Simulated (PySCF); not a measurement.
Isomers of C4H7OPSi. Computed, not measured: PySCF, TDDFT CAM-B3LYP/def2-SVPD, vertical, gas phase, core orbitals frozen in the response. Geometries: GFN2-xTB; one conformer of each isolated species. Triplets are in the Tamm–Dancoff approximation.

A. `CC(=O)C#C[SiH2]P`
B. `C#C[P@@]1(=O)C[C@H]1[SiH3]`
C. `Cc1pcc(o1)[SiH3]`

Lowest singlet levels (six at most, fewer where fewer were computed) with oscillator strengths:

1. 3.99 eV (f 0.001); 4.80 eV (f 0.012); 5.39 eV (f 0.215); 6.24 eV (f 0.125); 6.34 eV (f 0.004); 6.67 eV (f 0.011); T1 3.45 eV
2. 5.18 eV (f 0.166); 5.74 eV (f 0.055); 5.99 eV (f 0.009); 6.05 eV (f 0.002); 6.23 eV (f 0.007); 6.56 eV (f 0.390); T1 3.15 eV
3. 5.50 eV (f 0.003); 5.91 eV (f 0.081); 6.14 eV (f 0.001); 6.41 eV (f 0.011); 6.49 eV (f 0.044); 6.84 eV (f 0.017); T1 4.82 eV

Question: Match each spectrum to its molecule.

Answer: 1 = A, 2 = C, 3 = B.
- A: S1 at 3.99 eV, HOMO-1→LUMO (85%); Löwdin shares by element: HOMO phosphorus 55%, carbon 19% or more, silicon 9% (atoms not listed hold the other 17%); LUMO carbon 57% or more, oxygen 22% (atoms not listed hold the other 21%); HOMO -8.90 and LUMO -0.94 eV.
- B: S1 at 5.50 eV, HOMO→LUMO+1 (86%); Löwdin shares by element: HOMO carbon 34% or more, oxygen 32%, phosphorus 17% (atoms not listed hold the other 17%); LUMO carbon 56% or more, phosphorus 15%, hydrogen 7% or more (atoms not listed hold the other 21%); HOMO -8.62 and LUMO 0.32 eV.
- C: S1 at 5.18 eV, HOMO→LUMO (95%); Löwdin shares by element: HOMO carbon 54% or more, phosphorus 26% (atoms not listed hold the other 20%); LUMO carbon 35% or more, phosphorus 26%, oxygen 15% (atoms not listed hold the other 24%); HOMO -7.74 and LUMO 0.25 eV.

Run times: 3 timed runs behind this (TDDFT CAM-B3LYP/def2-SVPD; inputs of 14 atoms) took 39 to 74 s of wall time each, on one thread of various Arm Neoverse processors. The hosts were shared with other jobs.
